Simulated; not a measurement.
Program: an electronic-structure code.

The input (input.yaml):

```yaml
accuracy: low
crystal:
  lattice:
    - [7.398, 0.0, 0.0]
    - [-3.699, 6.406856, 0.0]
    - [0.0, 0.0, 12.0]
  atoms:
    - { symbol: C, position: [-0.01496498, -0.00711542, 0.07945514] }
    - { symbol: C, position: [0.21650136, 0.10014177, 0.10765221] }
    - { symbol: C, position: [0.00336127, 0.33001026, 0.08082441] }
    - { symbol: C, position: [0.21423258, 0.43878185, 0.09268552] }
    - { symbol: C, position: [0.00308234, 0.66711419, 0.07933595] }
    - { symbol: C, position: [0.23234192, 0.78301674, 0.06983855] }
    - { symbol: C, position: [0.34024134, 4.14e-05, 0.07481128] }
    - { symbol: C, position: [0.56128111, 0.11509481, 0.06766428] }
    - { symbol: C, position: [0.34032365, 0.34475765, 0.11739815] }
    - { symbol: C, position: [0.56013123, 0.44200248, 0.08683105] }
    - { symbol: C, position: [0.33150672, 0.65528327, 0.0752517] }
    - { symbol: C, position: [0.56164232, 0.77359318, 0.07462861] }
    - { symbol: C, position: [0.66526121, -0.00638555, 0.05892759] }
    - { symbol: C, position: [0.88096036, 0.10549192, 0.07737586] }
    - { symbol: C, position: [0.67303091, 0.34159461, 0.08524271] }
    - { symbol: C, position: [0.89035681, 0.44289058, 0.08347398] }
    - { symbol: C, position: [0.67512196, 0.66038791, 0.0880525] }
    - { symbol: C, position: [0.89152192, 0.76786422, 0.06920745] }
    - { symbol: "N", position: [0.27869474, 0.1953168, 0.21630332] }
    - { symbol: H, position: [0.14655135, 0.1718936, 0.26129815] }
basis:
  ecutwfc: 500.0
kpoints:
  mp_grid: { grid: [2, 2, 1] }
hamiltonian:
  xc: r2scan
scf:
  occupations: { method: fermi_dirac, width: 0.02 }
  lower_state_search: "off"
  max_iter: 98
md:
  timestep: 10.0
  n_steps: 25
  ensemble: nve
  temperature: 1000.0
  initial_velocities: maxwell_boltzmann
  seed: 6904
```

Command:

```bash
$ dft run input.yaml --threads 2 --pin off --max-ram 5120MiB --backend cpu --events-out ev --progress --plain --runs-dir out
```

What happens when this is run, and what is wrong with the input?

The time step is many times too long. The program accepted the input, but its numbers aren't properties of this system. The calculation hadn't finished when its time ran out.

```
md step     0: t =     0.00 fs  T =  1000.0 K  F+E_penalty+E_count = -4926.23605290 eV  E_kin = 2.455940 eV  conserved = -4923.78011292 eV  (10 SCF iters)
md step     1: t =    10.00 fs  T = 366480.8 K  F+E_penalty+E_count = -4910.32737895 eV  E_kin = 900.054967 eV  conserved = -4010.27241177 eV  (11 SCF iters)
md step     2: t =    20.00 fs  T = 1671521.6 K  F+E_penalty+E_count = -4859.80976275 eV  E_kin = 4105.156817 eV  conserved = -754.65294562 eV  (20 SCF iters)
md step     3: t =    30.00 fs  T = 19499502.6 K  F+E_penalty+E_count = -4473.98066616 eV  E_kin = 47889.608070 eV  conserved = 43415.62740426 eV  (15 SCF iters)
md step     4: t =    40.00 fs  T = 74352590.6 K  F+E_penalty+E_count = -4588.85430709 eV  E_kin = 182605.499762 eV  conserved = 178016.64545494 eV  (22 SCF iters)
md step     5: t =    50.00 fs  T = 94132859.7 K  F+E_penalty+E_count = -4818.15718580 eV  E_kin = 231184.653493 eV  conserved = 226366.49630698 eV  (26 SCF iters)
md step     6: t =    60.00 fs  T = 94146360.6 K  F+E_penalty+E_count = -4805.84061432 eV  E_kin = 231217.811036 eV  conserved = 226411.97042178 eV  (15 SCF iters)
md step     7: t =    70.00 fs  T = 94602076.6 K  F+E_penalty+E_count = -4800.51916892 eV  E_kin = 232337.022058 eV  conserved = 227536.50288919 eV  (21 SCF iters)
md step     8: t =    80.00 fs  T = 94555205.8 K  F+E_penalty+E_count = -4831.28482613 eV  E_kin = 232221.910100 eV  conserved = 227390.62527372 eV  (24 SCF iters)
md step     9: t =    90.00 fs  T = 94379921.9 K  F+E_penalty+E_count = -4834.46752035 eV  E_kin = 231791.423427 eV  conserved = 226956.95590633 eV  (20 SCF iters)
md step    10: t =   100.00 fs  T = 94502208.9 K  F+E_penalty+E_count = -4833.02128866 eV  E_kin = 232091.752985 eV  conserved = 227258.73169594 eV  (23 SCF iters)
md step    11: t =   110.00 fs  T = 94598671.4 K  F+E_penalty+E_count = -4827.58252433 eV  E_kin = 232328.659167 eV  conserved = 227501.07664265 eV  (24 SCF iters)
md step    12: t =   120.00 fs  T = 94605051.0 K  F+E_penalty+E_count = -4802.95512945 eV  E_kin = 232344.327115 eV  conserved = 227541.37198584 eV  (19 SCF iters)
md step    13: t =   130.00 fs  T = 102073326.9 K  F+E_penalty+E_count = -4674.60476492 eV  E_kin = 250685.964326 eV  conserved = 246011.35956133 eV  (29 SCF iters)
md step    14: t =   140.00 fs  T = 279210688.5 K  F+E_penalty+E_count = -4620.41066102 eV  E_kin = 685724.692732 eV  conserved = 681104.28207111 eV  (23 SCF iters)
Error: SIGTERM received: cancelled by the caller after 6 completed SCF iterations
```

Cost: a run of the r2SCAN dynamics calculation behind this (20 atoms in its input) was stopped at its time limit after 4 min of wall time on 2 threads of Arm Neoverse V2, with a peak memory of 1.3 GiB. The host was shared, so the time is rough. The program was a development build.
